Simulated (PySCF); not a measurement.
Compound: C3H8N2Si.
Structure used (GFN2-xTB), in Å, numbered top down from 1:
```xyz
14
C3H8N2Si angstrom
C     -2.7809    0.0835    0.1946
N     -1.4645   -0.2167   -0.2674
C     -0.5719    0.6692   -0.3005
Si     1.1647    0.2165   -0.8835
C      2.2222   -0.0189    0.6941
N      3.2565    0.5975    1.0574
H     -3.4848   -0.1667   -0.6006
H     -2.9991   -0.5661    1.0439
H     -2.9164    1.1341    0.4910
H     -0.7857    1.7033    0.0258
H      1.7234    1.3424   -1.6458
H      1.1630   -1.0309   -1.6391
H      1.8995   -0.7959    1.3886
H      3.5734    1.3284    0.4195
```

Computed with TDDFT CAM-B3LYP/def2-SVPD, vertical, gas phase, core orbitals frozen in the response in PySCF.

Transition dipole moments from the ground state, in atomic units and in the frame of the coordinates above (overall signs are arbitrary), for the states with f of 0.002 or more among the lowest 7:

```
state  E (hartree)      μx      μy      μz
   S1       0.1525   0.183   0.023   0.091
   S2       0.1610  -0.009   0.029  -0.144
   S3       0.2226   0.548   0.059   0.150
   S4       0.2380  -0.758   0.059  -0.008
   S5       0.2510   0.590  -0.080   0.088
   S6       0.2589  -0.013  -0.065  -0.258
   S7       0.2648   0.204  -0.015  -0.070
```

(1) What oscillator strength does each state have?

(2) Which bond between heavy atoms lies closest to the direction of the S4 transition dipole?

(3) What angle do the transition dipoles of S3 and S4 make?

(4) How is the summed strength of these states shared among x, y and z?

(5) What peak molar absorption coefficient would the strongest computed level give as a lone Gaussian band 0.5 eV wide at half height?

Answers

(1) f = (2/3) ΔE |μ|² with ΔE in hartree (27.2114 eV).

```
state  |μ|² (au)  |μ| (D)      f
   S1      0.042     0.52  0.004
   S2      0.022     0.37  0.002
   S3      0.326     1.45  0.048
   S4      0.579     1.93  0.092
   S5      0.362     1.53  0.061
   S6      0.071     0.68  0.012
   S7      0.047     0.55  0.008
```

(2) C3–Si4 and C1–N2, at 21° from it; next C5–N6 at 38°.

(3) |cos θ| = |μa·μb| / (|μa| |μb|) = 0.95, so θ ≈ 18° (taken between 0 and 90°, since the signs are arbitrary).

(4) (2/3) Σ ΔE μα² gives 0.205 for x, 0.003 for y and 0.020 for z, 0.228 in all.

(5) ε(max) = 2.175×10⁸ f / FWHM, with the width in cm⁻¹. S4: 2.175×10⁸ × 0.0918 / 4033 ≈ 4900 L mol⁻¹ cm⁻¹.

One conformer stands for the species.

Run time: the TDDFT CAM-B3LYP/def2-SVPD run behind this (14 atoms in its input) needed 55 s on one thread of Arm Neoverse N1, with a peak memory of 0.84 GiB. The host was shared with other jobs.
